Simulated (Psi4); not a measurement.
CHCl2 (SMILES Cl[CH]Cl), doublet, at a GFN2-xTB geometry. Base run: SVWN/aug-cc-pVDZ in Psi4.

The Psi4 input:
```
memory 2 GB

molecule mol {
0 2
  C     0.142773   -0.008963    0.683594
  Cl   -0.047223    1.456210   -0.146080
  Cl   -0.053449   -1.451828   -0.182907
  H     0.854782   -0.020714    1.491206
}

set basis aug-cc-pvdz
set reference uks

energy('svwn')
print_variables()
```

Variants of this job, named by their change:

```
change                                                   ΔE vs base (mEh)  basis functions  orbitals kept  dipole (D)  SCF cycles
-------------------------------------------------------  ----------------  ---------------  -------------  ----------  ----------
base                                                                0.000               86             86        0.85           9
puream = off                                                       -8.751               92             92        0.85           9
s_orthogonalization = partialcholesky                               0.000               86             86        0.85           9
s_tolerance = 1e-5 (with s_orthogonalization canonical)             0.000               86             86        0.85           9
s_tolerance = 1e-4 (with s_orthogonalization canonical)             0.000               86             86        0.85           9
s_tolerance = 1e-2 (with s_orthogonalization canonical)            11.241               86             80        0.86           9
s_orthogonalization = symmetric                                     0.000               86             86        0.85           9
s_tolerance = 1e-3 (with s_orthogonalization canonical)             1.514               86             84        0.85           9
s_tolerance = 1e-6 (with s_orthogonalization canonical)             0.000               86             86        0.85           9
```

Open shells are given as the SCF converged; they aren't shown to be the lowest states, and a large step between rows can be another state.
